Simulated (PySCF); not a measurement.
## Atomic charges against the basis set

C3H7ClGe.
Structure used (PBE0-D3(BJ)/def2-SVP), in Å, numbered top down from 1:
```xyz
12
C3H7ClGe angstrom
Cl    -0.899    1.103   -2.827
Ge    -0.863    0.746   -0.684
C     -0.540   -1.106   -0.106
C      0.550   -0.544    0.843
C      0.892    0.826    0.202
H     -2.045    1.534   -0.091
H     -0.108   -1.673   -0.944
H     -1.338   -1.704    0.355
H      0.124   -0.388    1.847
H      1.420   -1.210    0.968
H      1.141    1.646    0.890
H      1.686    0.745   -0.556
```

PBE0 throughout (PySCF), one geometry, spherical d and f functions. The structure is a single PBE0-D3(BJ)/def2-SVP conformer in the gas phase; no vibrational or solvent corrections. The calculation is non-relativistic, for germanium too. Atoms taken as equivalent share a column and are averaged. The first 7 of 9 kinds of atom are listed.

Mulliken charges (e):

```tsv
basis	functions	Cl1	Ge2	C3/C5	C4	H6	H7/H12	H8/H11
STO-3G	49	-0.335	+0.616	-0.273	-0.151	-0.057	+0.082	+0.079
pcSseg-0	79	-0.362	+1.040	-0.902	-0.507	-0.011	+0.286	+0.269
6-31G	81	-0.323	+0.677	-0.560	-0.375	-0.051	+0.212	+0.194
6-31G*	106	-0.236	+0.264	-0.435	-0.374	+0.045	+0.203	+0.194
cc-pVDZ	122	-0.293	+0.473	-0.210	-0.084	-0.033	+0.073	+0.055
def2-SVP	127	-0.278	+0.517	-0.250	-0.100	-0.059	+0.080	+0.073
aug-cc-pVDZ	195	-0.521	+0.632	+0.483	+0.544	+0.204	-0.321	-0.317
def2-TZVP	220	-0.338	+0.432	-0.340	-0.185	+0.005	+0.132	+0.137
cc-pVTZ	265	-0.292	+0.510	-0.290	-0.167	-0.076	+0.103	+0.101
pcSseg-2	312	-0.275	+0.367	-0.171	-0.056	-0.070	+0.058	+0.078
```

IAO charges (e):

```csv
basis,functions,Cl1,Ge2,C3/C5,C4,H6,H7/H12,H8/H11
STO-3G,49,-0.314,+0.876,-0.504,-0.257,-0.100,+0.136,+0.135
pcSseg-0,79,-0.308,+0.746,-0.525,-0.273,-0.061,+0.164,+0.159
6-31G,81,-0.326,+0.756,-0.517,-0.264,-0.066,+0.162,+0.158
6-31G*,106,-0.327,+0.769,-0.500,-0.250,-0.072,+0.153,+0.149
cc-pVDZ,122,-0.326,+0.791,-0.506,-0.251,-0.082,+0.153,+0.148
def2-SVP,127,-0.316,+0.796,-0.502,-0.245,-0.086,+0.149,+0.144
aug-cc-pVDZ,195,-0.333,+0.799,-0.514,-0.257,-0.081,+0.156,+0.152
def2-TZVP,220,-0.332,+0.818,-0.521,-0.258,-0.086,+0.156,+0.152
cc-pVTZ,265,-0.333,+0.818,-0.522,-0.259,-0.085,+0.157,+0.152
pcSseg-2,312,-0.332,+0.816,-0.521,-0.258,-0.085,+0.157,+0.152
```

Hirshfeld charges (e):

```tsv
basis	functions	Cl1	Ge2	C3/C5	C4	H6	H7/H12	H8/H11
STO-3G	49	-0.280	+0.427	-0.089	-0.015	-0.044	+0.017	+0.017
pcSseg-0	79	-0.201	+0.400	-0.144	-0.056	-0.060	+0.033	+0.034
6-31G	81	-0.210	+0.357	-0.144	-0.053	-0.058	+0.043	+0.043
6-31G*	106	-0.200	+0.325	-0.137	-0.054	-0.049	+0.044	+0.043
cc-pVDZ	122	-0.193	+0.369	-0.145	-0.064	-0.060	+0.041	+0.039
def2-SVP	127	-0.177	+0.364	-0.148	-0.065	-0.062	+0.040	+0.039
aug-cc-pVDZ	195	-0.188	+0.386	-0.161	-0.081	-0.059	+0.044	+0.043
def2-TZVP	220	-0.190	+0.381	-0.156	-0.076	-0.059	+0.043	+0.041
cc-pVTZ	265	-0.189	+0.381	-0.157	-0.074	-0.061	+0.043	+0.042
pcSseg-2	312	-0.185	+0.384	-0.162	-0.079	-0.060	+0.044	+0.043
```

Q: Which scheme is steadiest as the basis changes?

A: Largest range over the bases for any column: Hirshfeld 0.10 e, IAO 0.13 e, Mulliken 1.38 e. Hirshfeld charges move least and Mulliken charges most, counted in e. Without the minimal STO-3G basis the ranges are Hirshfeld 0.08, IAO 0.07, Mulliken 1.38 e.

Q: How much do the charges still move between the two largest bases, cc-pVTZ and pcSseg-2?

A: At most, over all atoms: Mulliken 0.143 e, IAO 0.002 e, Hirshfeld 0.006 e.

Q: What do the same runs give for the total energy, the frontier levels and the dipole moment?

A: 
```
      basis  energy (Eh)  HOMO (eV)  LUMO (eV)  μ (D)
     STO-3G   -2624.9563      -5.57       3.57   2.74
   pcSseg-0   -2652.0328      -8.23      -0.04   2.89
      6-31G   -2654.7891      -7.95       0.03   3.33
     6-31G*   -2654.8938      -7.78       0.23   2.83
    cc-pVDZ   -2655.1787      -7.83       0.25   2.56
   def2-SVP   -2654.7124      -7.84       0.36   2.30
aug-cc-pVDZ   -2655.1903      -7.91      -0.28   2.57
  def2-TZVP   -2655.2588      -7.90       0.10   2.47
    cc-pVTZ   -2655.3024      -7.89       0.10   2.48
   pcSseg-2   -2655.3086      -7.93      -0.03   2.54
```

The dipole is fixed by the density alone, so its range of 1.03 D shows that the density itself changes with the basis, not only its division among atoms.

Timing: 10 timed runs behind this (inputs of 12 atoms) took 4.4 to 54 s of wall time each (median 13 s), on one thread of Arm Neoverse V1 or Intel Xeon Platinum 8488C. For example: PBE0/STO-3G NMR shielding, 4.4 s; PBE0/6-31G NMR shielding, 8.8 s; PBE0/def2-SVP NMR shielding, 13 s; PBE0/cc-pVDZ NMR shielding, 13 s; PBE0/def2-TZVP NMR shielding, 31 s; PBE0/pcSseg-2 NMR shielding, 54 s. Each time covers all that its run computed. The hosts were shared with other jobs.
